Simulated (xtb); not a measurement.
H₂F₄Ga₂, singlet, at the geometry of the source list (GFN-xTB shapes and energies of metal compounds can be far from the true ones). Base run: GFN0-xTB run with xtb 6.7.1.

Here is a job for xtb.
```
$ xtb mol.xyz --gfn 0 --json

# file mol.xyz
8

Ga     1.26510000     0.00000000     0.00000000
Ga    -1.26510000     0.00000000    -0.00000000
H     -0.00000000     1.33270000    -0.00000000
F      2.08290000    -0.00000000     1.52740000
F      2.08290000    -0.00000000    -1.52740000
H     -0.00000000    -1.33270000    -0.00000000
F     -2.08290000    -0.00000000     1.52740000
F     -2.08290000    -0.00000000    -1.52740000
```

Each row names what was changed in the base input (with any setting that the change needs).

```json
[
 {"change": "base", "ΔE vs base (mEh)": "0.000", "HOMO-LUMO gap (eV)": "4.84"},
 {"change": "file = coord", "ΔE vs base (mEh)": "0.000", "HOMO-LUMO gap (eV)": "4.84"},
 {"change": "etemp = 1000", "ΔE vs base (mEh)": "0.000", "HOMO-LUMO gap (eV)": "4.84"},
 {"change": "acc = 0.0001", "ΔE vs base (mEh)": "0.000", "HOMO-LUMO gap (eV)": "4.84"},
 {"change": "acc = 1000", "ΔE vs base (mEh)": "0.000", "HOMO-LUMO gap (eV)": "4.84"},
 {"change": "etemp = 10000", "ΔE vs base (mEh)": "-25.209", "HOMO-LUMO gap (eV)": "4.84"}
]
```
